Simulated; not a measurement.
Removal energies from the meitnerium ion Mt10+, [Hg] 5f14 6p5, by Delta-SCF beside the eigenvalue of the level emptied. Method: non-relativistic Kohn-Sham, PBE, spin-polarised, spherical densities, point nucleus; computed with a radial shooting solver on a logarithmic mesh with Libxc functionals. Open shells are filled with parallel spins first.

| removed from | final configuration | Delta-SCF (eV) | -eigenvalue (eV) |
|---|---|---|---|
| 6p | [Hg] 5f14 6p4 | 185.83 | 177.25 |
| 6s | [Xe] 4f14 5d10 5f14 6s1 6p5 | 212.14 | 203.07 |
| 5f | [Hg] 5f13 6p5 | 225.38 | 212.26 |
| 5d | [Xe] 4f14 5d9 5f14 6s2 6p5 | 397.11 | 382.79 |

Timing: 5 timed runs behind this took 0.24 to 0.26 s of wall time each (median 0.25 s), on one thread (processor not recorded).
